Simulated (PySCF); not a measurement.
Compound: triethyl borate, C₆H₁₅BO₃.
SMILES with atom numbers: `[CH3:1][CH2:2][O:3][B:4]([O:5][CH2:6][CH3:7])[O:8][CH2:9][CH3:10]` (hydrogens: H11, H12, H13 on C1; H14, H15 on C2; H16, H17 on C6; H18, H19, H20 on C7; H21, H22 on C9; H23, H24, H25 on C10)

Geometry (PBE0-D3(BJ)/def2-SVP, Å), atoms numbered from 1 in this order:
```xyz
25
C6H15BO3 angstrom
C      2.962    1.023    0.156
C      2.404    0.166   -0.960
O      1.379   -0.688   -0.499
B      0.095   -0.248   -0.389
O     -0.866   -1.088    0.084
C     -0.549   -2.405    0.480
C     -1.806   -3.093    0.953
O     -0.219    1.027   -0.751
C     -1.526    1.547   -0.657
C     -1.518    2.833    0.139
H      2.190    1.705    0.541
H      3.806    1.630   -0.205
H      3.319    0.395    0.986
H      3.192   -0.480   -1.377
H      2.027    0.805   -1.776
H     -0.097   -2.952   -0.365
H      0.211   -2.384    1.281
H     -2.557   -3.127    0.149
H     -2.246   -2.554    1.806
H     -1.590   -4.124    1.269
H     -2.198    0.805   -0.196
H     -1.896    1.736   -1.680
H     -0.835    3.567   -0.315
H     -1.184    2.650    1.172
H     -2.525    3.274    0.175
```

Computed at PBE0/pcSseg-1 (PySCF, non-relativistic), with Q(17O) = −0.0256 b, Q(11B) = 0.04059 b: O3, 17O (I = 5/2): χzz = -9.632 MHz, η = 0.184; B4, 11B (I = 3/2): χzz = 2.481 MHz, η = 0.019; O5, 17O (I = 5/2): χzz = -9.654 MHz, η = 0.237.

Q: Where would the pure quadrupole (NQR) lines of 17O at O3 fall for the rigid, isolated species?

A: From the eigenvalues of H = χ/[4I(2I − 1)] × [3Iz² − I(I + 1) + η(Ix² − Iy²)], steps between neighbouring levels, labelled as for η = 0: ±1/2↔±3/2 1.497 MHz, ±3/2↔±5/2 2.870 MHz (boron-bound oxygen).

Q: Where would the pure quadrupole (NQR) lines of 11B at B4 fall for the rigid, isolated species?

A: From ν = (|χ|/2)√(1 + η²/3): ν = 1.241 MHz (three-coordinate boron).

Q: Find the zero-field quadrupole resonance frequencies of 17O at O5.

A: From the eigenvalues of H = χ/[4I(2I − 1)] × [3Iz² − I(I + 1) + η(Ix² − Iy²)], steps between neighbouring levels, labelled as for η = 0: ±1/2↔±3/2 1.534 MHz, ±3/2↔±5/2 2.865 MHz (boron-bound oxygen).

In a crystal, neighbours and librations shift these lines. With so small a basis the couplings can be 20 % off.

One conformer stands for the species.

Run time: the PBE0/pcSseg-1 NMR shielding run behind this (25 atoms in its input) took 43 s of wall time on one thread of AMD EPYC 9R45, with a peak memory of 1.2 GiB. The host was shared with other jobs.
